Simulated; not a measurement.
Predict a relaxed structure of InEt2(NH2) (C4H12InN), charge 0, singlet, at B3LYP-D4/def2-SVP.


Cartesian coordinates in Å:
```
C 0.808 -0.125 1.669
C 0.061 0.236 2.955
C 0.103 0.066 -2.297
C 1.030 -1.100 -2.655
In -0.334 0.297 -0.159
N -2.183 1.066 0.263
H 1.762 0.425 1.594
H 1.073 -1.196 1.648
H 0.660 0.015 3.857
H -0.196 1.307 2.995
H -0.884 -0.324 3.052
H 0.540 1.026 -2.626
H -0.868 -0.024 -2.812
H 1.223 -1.154 -3.742
H 2.012 -1.016 -2.159
H 0.604 -2.074 -2.358
H -2.880 1.327 -0.427
H -2.529 1.248 1.200
```
 This is one stationary point.

In the def2 sets In takes a core potential; there is no spin–orbit coupling.

The B3LYP-D4/def2-SVP relaxation behind this (18 atoms in its input) took 58 s of wall time on 4 threads of Arm Neoverse V2. The host was shared, and the program was a development build.
